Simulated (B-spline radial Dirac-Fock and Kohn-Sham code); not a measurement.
# Scattering functions of Fe⁶⁺

System: iron as Fe⁶⁺ in the configuration [Ar] 3d2.

Method: configuration-average Dirac-Fock orbitals. Computed with a radial atomic solver. f₀ is the Fourier transform of the spherical electron density, S the Waller-Hartree incoherent function, and s = sin θ/λ.

```tsv
s (Å⁻¹)	f₀	S
0	20.000	0.000
0.09	19.534	0.488
0.11	19.311	0.718
0.13	19.049	0.985
0.16	18.590	1.444
0.19	18.062	1.960
0.22	17.478	2.517
0.27	16.414	3.497
0.32	15.288	4.491
0.39	13.709	5.829
0.46	12.229	7.054
0.55	10.585	8.431
0.66	9.033	9.829
0.79	7.775	11.135
0.95	6.798	12.359
1.14	6.017	13.472
1.37	5.214	14.560
1.64	4.304	15.605
1.96	3.342	16.561
2.35	2.465	17.376
2.81	1.833	17.996
3.36	1.442	18.475
4.03	1.205	18.878
```

f₀ starts at the number of electrons, 20, and has fallen to half at s ≈ 0.59 Å⁻¹. The sum of ⟨r²⟩ over the electrons is 7.969 bohr².
